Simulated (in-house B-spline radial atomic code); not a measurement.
Cn⁺. Computed with a B-spline radial atomic code. Model: all-electron spherical atom, spin shells full or empty, radial basis limit, no spin-orbit coupling, Breit or QED, empty-state partial waves extrapolated as (l+1/2)^-4, RPA, G0W0 and static COHSEX of the highest shell as one setting changes (uncorrelated shells keep exact exchange).

Configuration taken from the isoelectronic series.

Empty levels are discrete states of a finite basis, so the steps are uneven.

Without the two-electron picture change, core correlation of heavy ions comes too large.

Given: element Cn; charge 1; filled core Rn; hamiltonian one-electron scalar X2C; mean-field start Hartree-Fock; highest l of empty states 9; nuclear rms radius 6.0716 fm; lowest nl shells left uncorrelated 14; highest mean-field shell 7s up; box radius 23.78 bohr.

Shell: 5f 7 7, 6d 5 5, 7s 1 0 (electrons up and down).

| highest empty level kept (hartree) | RPA correlation energy (hartree) | G0W0 level (eV) | G0W0 minus most complete (meV) | COHSEX level (eV) | linearised minus solved G0W0 (meV) |
| --- | --- | --- | --- | --- | --- |
| 1.33 | -0.17973 | -21.419 | 972.6 | -22.02 | -0.2 |
| 2.67 | -0.38963 | -21.675 | 716 | -22.563 | -0.4 |
| 4.67 | -0.81387 | -21.927 | 464.5 | -23.035 | -0.7 |
| 8 | ? | ? | ? | ? | ? |
| 13.33 | -1.4227 | -22.228 | 162.9 | -23.695 | -1.3 |
| 24 | -1.6621 | -22.322 | 69.4 | -23.929 | -1.5 |
| 40 | -1.8032 | -22.356 | 35 | -24.018 | -1.6 |
| 80 | ? | ? | ? | ? | ? |
| 160 | -1.982 | -22.389 | 2.7 | -24.107 | -1.7 |
| 333.33 | -1.9982 | -22.391 | 0.6 | -24.114 | -1.7 |
| 800 | -2.0007 | -22.391 | 0.2 | -24.115 | -1.7 |
| 2666.7 | -2.0016 | -22.391 | 0 | -24.116 | -1.7 |

What follows for highest empty level kept = 80?

RPA correlation energy -1.9406 hartree; G0W0 level -22.381 eV; G0W0 minus most complete 10.2 meV; COHSEX level -24.085 eV; linearised minus solved G0W0 -1.6 meV.

What follows for highest empty level kept = 8?

RPA correlation energy -1.2082 hartree; G0W0 level -22.12 eV; G0W0 minus most complete 271.5 meV; COHSEX level -23.444 eV; linearised minus solved G0W0 -1.1 meV.

Cost: 12 timed runs behind this took 1.4 to 2.1 s of wall time each (median 1.8 s), on one thread of Intel Xeon Platinum 8488C (Sapphire Rapids). The hosts were shared with other jobs.
